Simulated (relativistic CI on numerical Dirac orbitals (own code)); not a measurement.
Crystal-field levels of Es²⁺, 5f11

Calculated by Dirac-Coulomb-Breit CI, KLI orbitals optimised for each configuration, model QED, valence Slater integrals scaled by 0.7, one configuration in a parametric crystal field (own radial code).

Field parameters in Wybourne normalisation; cubic f-shell fields have B⁴₄ = √(5/14) B⁴₀ and B⁶₄ = −√(7/2) B⁶₀. The field is a parameter set, without covalency.

S and J are read from ⟨S²⟩ = S(S + 1) and ⟨J²⟩ = J(J + 1) of each level; they are not fictitious spins.

C2v, B20 = 1040, B22 = 210, B40 = -350, B42 = 590, B44 = -130, B60 = -1090, B62 = -410, B64 = -10, B66 = 870 cm⁻¹, the lowest 10 levels:

```json
{"E (cm⁻¹)": "0.0", "Degeneracy": "2", "S": "1.41", "J": "7.50"}
{"E (cm⁻¹)": "156", "Degeneracy": "2", "S": "1.41", "J": "7.50"}
{"E (cm⁻¹)": "282", "Degeneracy": "2", "S": "1.41", "J": "7.50"}
{"E (cm⁻¹)": "332", "Degeneracy": "2", "S": "1.41", "J": "7.50"}
{"E (cm⁻¹)": "404", "Degeneracy": "2", "S": "1.41", "J": "7.50"}
{"E (cm⁻¹)": "504", "Degeneracy": "2", "S": "1.41", "J": "7.50"}
{"E (cm⁻¹)": "596", "Degeneracy": "2", "S": "1.41", "J": "7.50"}
{"E (cm⁻¹)": "714", "Degeneracy": "2", "S": "1.41", "J": "7.50"}
{"E (cm⁻¹)": "7192", "Degeneracy": "2", "S": "0.99", "J": "4.51"}
{"E (cm⁻¹)": "7246", "Degeneracy": "2", "S": "0.99", "J": "4.53"}
```

Principal g values of the ground doublet: 0.37, 0.98, 14.17.

D3h, B20 = -120, B40 = -290, B60 = -220, B66 = 0 cm⁻¹, the lowest 16 levels:

```
E (cm⁻¹)  Degeneracy     S     J
     0.0           2  1.41  7.50
    55.2           2  1.41  7.50
    60.0           2  1.41  7.50
    70.8           2  1.41  7.50
    75.3           2  1.41  7.50
    87.4           2  1.41  7.50
     101           2  1.41  7.50
     107           2  1.41  7.50
    7073           2  0.99  4.50
    7080           2  0.99  4.50
    7085           2  0.99  4.50
    7096           2  0.99  4.50
    7121           2  0.99  4.50
    8741           2  1.01  5.50
    8743           2  1.01  5.50
    8755           2  1.01  5.50
```

Principal g values of the ground doublet: 0.00, 0.00, 17.77.

Oh, B40 = -1070, B60 = 660 cm⁻¹, the lowest 16 levels:

```tsv
E (cm⁻¹)	Degeneracy	Irrep	S	J
0.0	2	Γ7	1.42	7.50
115	4	Γ8	1.41	7.50
154	2	Γ6	1.41	7.50
465	4	Γ8	1.41	7.50
576	4	Γ8	1.41	7.50
7130	2	Γ6	0.98	4.51
7295	4	Γ8	0.99	4.51
7437	4	Γ8	1.00	4.51
8892	2	Γ6	1.01	5.50
8922	4	Γ8	1.02	5.51
9019	2	Γ7	1.01	5.51
9105	4	Γ8	1.01	5.49
11035	2	Γ7	1.47	6.49
11058	4	Γ8	1.45	6.38
11164	4	Γ8	1.39	5.93
11252	2	Γ6	1.47	6.49
```

Principal g values of the ground doublet: 6.74, 6.74, 6.74.

D4h, B20 = 3710, B40 = -80, B44 = -1850, B60 = -360, B64 = 190 cm⁻¹, the lowest 10 levels:

```csv
E (cm⁻¹),Degeneracy,Irrep,S,J
0.0,2,Γ7,1.41,7.49
29.4,2,Γ6,1.41,7.49
366,2,Γ7,1.41,7.49
376,2,Γ6,1.41,7.49
528,2,Γ6,1.41,7.49
723,2,Γ7,1.41,7.49
967,2,Γ7,1.41,7.49
1088,2,Γ6,1.42,7.49
6846,2,Γ6,1.01,4.56
7165,2,Γ6,1.01,4.62
```

Principal g values of the ground doublet: 0.49, 9.05, 9.05.

D3h, B20 = 1070, B40 = -180, B60 = -190, B66 = 400 cm⁻¹, the lowest 16 levels:

| E (cm⁻¹) | Degeneracy | S | J |
| --- | --- | --- | --- |
| 0.0 | 2 | 1.41 | 7.50 |
| 18.9 | 2 | 1.41 | 7.50 |
| 36.6 | 2 | 1.41 | 7.50 |
| 154 | 2 | 1.41 | 7.50 |
| 182 | 2 | 1.41 | 7.50 |
| 241 | 2 | 1.41 | 7.50 |
| 296 | 2 | 1.41 | 7.50 |
| 308 | 2 | 1.41 | 7.50 |
| 7003 | 2 | 1.00 | 4.51 |
| 7095 | 2 | 0.99 | 4.52 |
| 7201 | 2 | 1.00 | 4.51 |
| 7238 | 2 | 0.99 | 4.50 |
| 7277 | 2 | 0.99 | 4.50 |
| 8847 | 2 | 1.01 | 5.50 |
| 8848 | 2 | 1.01 | 5.50 |
| 8850 | 2 | 1.01 | 5.50 |

Principal g values of the ground doublet: 0.05, 8.65, 8.65.

The next free-ion level lies 7022 cm⁻¹ above the lowest; the field splits the ground level into components whose J stays near 15/2 as long as their spread is small against that gap.

Levels of this model without a field, named by their leading LS term (the scale mimics covalency, so terms lie below those of the real free ion): 4I°_15/2 0, 2G°_9/2 7022, 2H°_11/2 8692, 4I°_13/2 10836, 2P°_3/2 11135, 4F°_9/2 16735, 2D°_5/2 17240, 4G°_11/2 18615 cm⁻¹.
